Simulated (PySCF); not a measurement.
# How methods differ on the ionisation energy of Cm⁹³⁺

Cm⁹³⁺ [He] 2s1 [2s1/2^1, M_J = 1/2] → Cm⁹⁴⁺ 1s2, as a difference of total energies. Computed with PySCF 2.14 in an uncontracted even-tempered set (16 s from 100 bohr⁻², ratio 2.4; 13 p from 130 bohr⁻², ratio 2.4; 5 d from 400 bohr⁻², ratio 2.6; 4 f from 600 bohr⁻², ratio 2.6), with the two-component X2C-1e Hamiltonian. Correlated levels: nothing frozen; the 20 highest virtual spinors dropped. "Screened" scales the spin-orbit matrix elements by Boettger's factors to mimic the two-electron term; Breit and QED terms are absent.

```
                    method  ionisation energy (eV)  difference from reference (eV)
 GHF (screened spin-orbit)                 36560.9                           +67.9
GMP2 (screened spin-orbit)                 36561.2                           +68.2
```

Reference: 36493 ± 0.9 eV (theoretical estimate listed by NIST; NIST Atomic Spectra Database, ionization energies).

For this ion Breit and QED terms and the two-electron picture change, all absent here, outweigh the correlation shift from GHF to GMP2.
